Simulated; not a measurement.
# One elementary step

Start structure (CH$_{10}$BNSi, singlet), relaxed at PBE0-D4/def2-TZVP:

```json
{"atom": "B1", "x (Å)": "-0.8772", "y (Å)": "-0.1452", "z (Å)": "0.6782"}
{"atom": "Si2", "x (Å)": "0.3289", "y (Å)": "-1.7664", "z (Å)": "0.6327"}
{"atom": "H3", "x (Å)": "-1.8556", "y (Å)": "-0.2629", "z (Å)": "-0.0277"}
{"atom": "H4", "x (Å)": "-1.1742", "y (Å)": "0.1095", "z (Å)": "1.8268"}
{"atom": "H5", "x (Å)": "0.7322", "y (Å)": "1.3099", "z (Å)": "0.7184"}
{"atom": "N6", "x (Å)": "-0.0882", "y (Å)": "1.1632", "z (Å)": "0.1358"}
{"atom": "C7", "x (Å)": "0.3133", "y (Å)": "1.1061", "z (Å)": "-1.2790"}
{"atom": "H8", "x (Å)": "0.6618", "y (Å)": "-2.3067", "z (Å)": "-0.7271"}
{"atom": "H9", "x (Å)": "1.6751", "y (Å)": "-1.4871", "z (Å)": "1.2460"}
{"atom": "H10", "x (Å)": "-0.2404", "y (Å)": "-2.9138", "z (Å)": "1.3973"}
{"atom": "H11", "x (Å)": "-0.6898", "y (Å)": "1.9687", "z (Å)": "0.2848"}
{"atom": "H12", "x (Å)": "0.9920", "y (Å)": "0.2655", "z (Å)": "-1.4148"}
{"atom": "H13", "x (Å)": "-0.5775", "y (Å)": "0.9280", "z (Å)": "-1.8786"}
{"atom": "H14", "x (Å)": "0.7996", "y (Å)": "2.0312", "z (Å)": "-1.5929"}
```

The step: BSiH₅ ([BH2][SiH3]) + CH₅N ([CH3][NH2]) → CH₆BN ([BH2][NH][CH3]) + SiH₄; bonds formed: Si2–H5; dative contacts that become bonds: B1–N6; bonds broken: B1–Si2, H5–N6. Basis: def2-TZVPP and def2-QZVPP; cores frozen in the correlated methods. Extrapolation: Hartree–Fock as exp(−7.88 √X), correlation as X^−2.97. Energies below are by CCSD(T) at an estimated basis limit (MP2 extrapolated from triple and quadruple zeta, plus CCSD(T) − MP2 in triple zeta).

What are the electronic barrier and the energy of the step, from the start structure to the end structure? (To be estimated.)

The calculation gives: Barrier 183.5 kJ/mol; step energy -22.0 kJ/mol (downhill); reverse barrier, their difference, 205.4 kJ/mol. Barrier and step energy count from the start structure, the reverse barrier from the end structure.

The saddle point: One imaginary mode of 1389i cm⁻¹.
```json
{"pair": "B1–N6", "start (Å)": "1.62", "saddle (Å)": "1.56", "end (Å)": "1.38"}
{"pair": "Si2–H5", "start (Å)": "3.10", "saddle (Å)": "1.83", "end (Å)": "1.49"}
{"pair": "B1–Si2", "start (Å)": "2.02", "saddle (Å)": "2.21", "end (Å)": "3.70"}
{"pair": "H5–N6", "start (Å)": "1.02", "saddle (Å)": "1.38", "end (Å)": "3.19"}
```

Zero-point energy (harmonic, PBE0-D4): ZPE is 302.4 kJ/mol at the start and 283.4 kJ/mol at the saddle, so the barrier goes from 183.5 to 164.5 kJ/mol.

First-order rate constant out of the start structure at 898 K by transition-state theory, with harmonic vibrational free energies alone and no tunnelling: ΔA‡ = 163.7 kJ/mol, so k = (kB T/h) exp(−ΔA‡/kB T) ≈ 10^4 s⁻¹ (an order of magnitude at best: rotation, the number of equivalent paths and anharmonicity are left out).

The T1 diagnostic stays at or below 0.013.

Labels in which every atom is bracketed show which atoms are joined, not bond orders.

For scale, one of the runs: CCSD(T)/def2-TZVPP, 275 basis functions, launched by `dft run in.yaml --threads 4 --pin off --events-out ev --progress --plain --max-ram 9574MiB`. Time: 2.7 min of wall clock on 4 CPU threads of an Arm Neoverse V1; the host was shared. Peak host memory: 7.4 GiB.
